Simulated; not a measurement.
Species: Se XXVII. Configuration: [He] 2s2 2p3 3s1 (not the ground configuration). All-electron calculation, non-relativistic Kohn-Sham, BP86, spin-polarised, spherical densities, point nucleus; open shells are filled with parallel spins first. Program: a radial shooting solver on a logarithmic mesh with Libxc functionals.

Normalised radial functions P(r) = r R(r), r in bohr:

| r | 2p down |
|---|---|
| 0.002048 | 0.0048 |
| 0.002541 | 0.0073 |
| 0.003179 | 0.0112 |
| 0.003946 | 0.0171 |
| 0.004897 | 0.0259 |
| 0.006127 | 0.0397 |
| 0.007604 | 0.0597 |
| 0.009437 | 0.0891 |
| 0.01181 | 0.1340 |
| 0.01465 | 0.1968 |
| 0.01819 | 0.2857 |
| 0.02275 | 0.4144 |
| 0.02824 | 0.5828 |
| 0.03505 | 0.8023 |
| 0.04384 | 1.0870 |
| 0.05441 | 1.4095 |
| 0.06753 | 1.7566 |
| 0.08449 | 2.0963 |
| 0.1049 | 2.3399 |
| 0.1301 | 2.4286 |
| 0.1628 | 2.2947 |
| 0.2021 | 1.9393 |
| 0.2508 | 1.4281 |
| 0.3138 | 0.8686 |
| 0.3894 | 0.4339 |
| 0.4833 | 0.1669 |
| 0.6046 | 0.0440 |
| 0.7504 | 0.0080 |
| 0.9314 | 0.0009 |
| 1.165 | 0.0000 |
| 1.446 | 0.0000 |

2p down (empty): eigenvalue -2790.5 eV, 0 radial nodes, <r> = 0.163 bohr, 90 % of the charge inside 0.263 bohr.

The calculation behind this took 0.06 s of wall time on one thread (processor not recorded).
